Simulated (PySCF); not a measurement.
**Computed properties of Al2(mu-NH2)2(H)4 (Al2H8N2), SMILES [NH2][AlH2].[NH2][AlH2] (of the two monomers; the molecule is their bridged dimer), neutral, multiplicity 1**

Al2(mu-NH2)2(H)4 (Al2H8N2), SMILES [NH2][AlH2].[NH2][AlH2] (of the two monomers; the molecule is their bridged dimer), neutral, multiplicity 1. The structure is a stationary point at B3LYP-D3(BJ)/def2-SVP. The isomer is the one that the SMILES or the coordinates give; other isomers of the formula were not compared. Other conformers were not sampled. All values are computed for the isolated molecule unless a solvent is named; none is compared with measurement here.

**Structure.** The optimised structure has D2h symmetry. All 30 harmonic modes at B3LYP-D3(BJ)/def2-SVP (PySCF) are real, so it is a minimum.

**Vibrations.** The strongest infrared lines (harmonic, unscaled, degenerate partners summed) lie at 765 cm⁻¹ (637 km/mol, H 76 %, Al 18 %), 859 cm⁻¹ (610 km/mol, H 76 %, N 22 %), 1912 cm⁻¹ (576 km/mol, H 95 %). The softest mode is at 98 cm⁻¹ and the zero-point energy is 52.5 kcal/mol.

**Electronic structure.** M06-2X/def2-TZVP (PySCF) places the frontier levels at -9.15 and 0.31 eV, a gap of 9.46 eV, and gives a dipole moment of 0.00 D and a mean polarisability of 68.3 bohr³.

**Excitations.** TDA-ωB97X/def2-SVPD (PySCF) has S1 at 7.15 eV (173 nm, f = 0.000, dark); the most intense of the 10 singlets computed lies at 8.91 eV (f = 0.46). T1 (TDA) is at 6.85 eV, 0.30 eV under S1. No vertical singlet excitation falls in the visible range (under 3.1 eV).

**NMR.** GIAO shifts at HF/pcSseg-1 (PySCF) (non-relativistic, atoms alike by connectivity averaged): ¹H from 1.3 to 4.1 ppm against TMS.
